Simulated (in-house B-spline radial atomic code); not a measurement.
# Ionising U6+ with different functionals

Computed with an all-electron radial atomic-structure program (B-spline basis): scalar-relativistic (spin-free X2C) Hamiltonian, Fermi nucleus of rms radius 5.8571 fm, spin-polarised at highest spin, spherical fractional occupations for the functionals, the average over the highest-spin determinants for Hartree-Fock. The ionisation energy is the difference of two self-consistent energies, [Xe] 4f14 5d10 6s2 6p6 → [Xe] 4f14 5d10 6s2 6p5, without Breit or QED terms; ε is the level of the shell that loses the electron (its least bound occupied spin orbital). There is no spin-orbit coupling in this Hamiltonian.

Hybrids are left out here: with spherical fractional occupations of an open shell their exact exchange keeps a self-interaction that integer-occupation calculations don't have.

```tsv
method	rung	ΔSCF (eV)	-ε(6p) (eV)
Hartree-Fock	Hartree-Fock	91.99	92.48
LDA VWN5	LDA	93.06	86.48
LDA PW92	LDA	93.06	86.48
LDA exchange-only	LDA	91.32	84.80
PBE	GGA	92.73	86.23
PBEsol	GGA	?	?
BLYP	GGA	92.52	85.98
RPBE	GGA	92.67	86.19
PW91	GGA	92.83	86.31
BP86	GGA	92.88	86.35
AM05	GGA	92.83	86.30
OLYP	GGA	92.90	86.45
TPSS	meta-GGA	92.80	86.35
SCAN	meta-GGA	93.21	86.84
r2SCAN	meta-GGA	?	?
revTPSS	meta-GGA	92.88	86.45
```

Question: What does PBEsol give?

Answer: ΔSCF 92.81 eV, and -ε(6p) = 86.29 eV.

Question: What does r2SCAN give?

Answer: ΔSCF 93.12 eV, and -ε(6p) = 86.75 eV.

Question: How do they compare with the NIST value?

Answer: NIST lists 89 eV ± 2 (tabulated theory, ground level to ground level). Errors run from +2.32 to +4.21 eV. The correlated functionals all miss on the same side by more than they spread, so the cause is common to them (spin-orbit coupling, Breit-QED terms, multiplet and fine-structure energies, or a listed next ion that isn't the cheapest removal here) and closeness doesn't rank the functionals. Hartree-Fock also lacks correlation.

Run times: 16 timed runs behind this needed 0.35 to 0.7 s of wall time each (median 0.4 s), on one thread (processor not recorded).
